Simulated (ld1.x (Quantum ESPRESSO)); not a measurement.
**Logarithmic derivatives: einsteinium, PAW**

ld1.x (Quantum ESPRESSO) 7.5 input, shortened:

```
&input
   title='Es', zed=99., rel=1, dft='PBESOL', iswitch=3,
   config='[Rn] 5f10 6d1 7s2 7p0'
 /
 &inputp
   pseudotype=3, lpaw=.true., tm=.true., lloc=-1, rcloc=2.85,
   nlcc=.true., new_core_ps=.true., rcore=2.05,
   which_augfun='PSQ', rmatch_augfun_nc=.true.
 /
6
6S  1  0   2.00   0.00  2.40  2.55  0.0
7S  2  0   2.00   0.00  2.40  2.55  0.0
6P  2  1   6.00   0.00  2.10  2.45  0.0
7P  3  1   0.00   0.00  2.10  2.45  0.0
6D  3  2   1.00   0.00  2.80  3.35  0.0
6D  3  2   0.00   0.75  2.80  3.35  0.0
 &test
   configts(1)='6s2 6p6 6d1 7s2 7p0'
 /
```

The phase is arctan(r·u′/u) with u = r·R(r), unwrapped; energies in Ry, scanned from -7 to 5 Ry. A pole is an energy at which the radial function vanishes at the test radius. The pseudo phase is shifted by a multiple of π to meet the all-electron one at the reference energy, and phase errors are pseudo minus all-electron; the curves can meet again beyond the range given. Levels narrower than the energy grid can be missing from the lists of poles.

Q: For each channel, where are the poles, and over which energies does the pseudopotential scatter like the atom?

A:

```json
{"channel": "s", "radius (bohr)": "3.66", "reference energy (Ry)": "-0.35", "poles, all-electron": "0.55", "poles, pseudo": "0.51, 3.24", "unbroken range about the reference energy with phases within 0.05 rad": "below 1.2", "phase error 1 Ry above the reference energy (rad)": "-0.014"}
{"channel": "p", "radius (bohr)": "3.66", "reference energy (Ry)": "-0.08", "poles, all-electron": "-2.01, 1.77", "poles, pseudo": "-2.01, 1.73", "unbroken range about the reference energy with phases within 0.05 rad": "below 2.8", "phase error 1 Ry above the reference energy (rad)": "-0.003"}
{"channel": "d", "radius (bohr)": "3.66", "reference energy (Ry)": "-0.13", "poles, all-electron": "0.25, 3.68", "poles, pseudo": "0.25, 2.62", "unbroken range about the reference energy with phases within 0.05 rad": "below 1.4", "phase error 1 Ry above the reference energy (rad)": "-0.000"}
```

Phases in the p channel:

| E (Ry) | all-electron | pseudo |
| --- | --- | --- |
| -7.00 | 1.464 | 1.464 |
| -6.74 | 1.462 | 1.462 |
| -6.48 | 1.460 | 1.460 |
| -6.22 | 1.457 | 1.457 |
| -5.96 | 1.455 | 1.455 |
| -5.70 | 1.452 | 1.452 |
| -5.44 | 1.449 | 1.449 |
| -5.18 | 1.445 | 1.445 |
| -4.92 | 1.442 | 1.442 |
| -4.66 | 1.438 | 1.438 |
| -4.40 | 1.433 | 1.433 |
| -4.14 | 1.428 | 1.428 |
| -3.88 | 1.423 | 1.423 |
| -3.62 | 1.416 | 1.416 |
| -3.36 | 1.409 | 1.409 |
| -3.10 | 1.400 | 1.400 |
| -2.84 | 1.389 | 1.389 |
| -2.58 | 1.374 | 1.374 |
| -2.32 | 1.345 | 1.345 |
| -2.06 | 0.030 | 0.033 |
| -1.80 | -1.751 | -1.751 |
| -1.54 | -1.790 | -1.790 |
| -1.28 | -1.822 | -1.822 |
| -1.02 | -1.861 | -1.861 |
| -0.76 | -1.916 | -1.916 |
| -0.50 | -2.003 | -2.003 |
| -0.24 | -2.168 | -2.168 |
| 0.02 | -2.563 | -2.563 |
| 0.28 | -3.478 | -3.479 |
| 0.54 | -4.168 | -4.170 |
| 0.80 | -4.434 | -4.436 |
| 1.06 | -4.559 | -4.561 |
| 1.32 | -4.632 | -4.636 |
| 1.58 | -4.683 | -4.688 |
| 1.84 | -4.723 | -4.730 |
| 2.10 | -4.757 | -4.768 |
| 2.36 | -4.790 | -4.807 |
| 2.62 | -4.825 | -4.854 |
| 2.88 | -4.867 | -4.922 |
| 3.14 | -4.924 | -5.050 |
| 3.40 | -5.012 | -5.424 |
| 3.66 | -5.183 | -6.817 |
| 3.92 | -5.637 | -7.488 |
| 4.18 | -6.723 | -7.665 |
| 4.44 | -7.338 | -7.746 |
| 4.70 | -7.550 | -7.795 |
| 4.96 | -7.650 | -7.831 |

The calculation behind this took 4.6 s of wall time on one thread (processor not recorded).
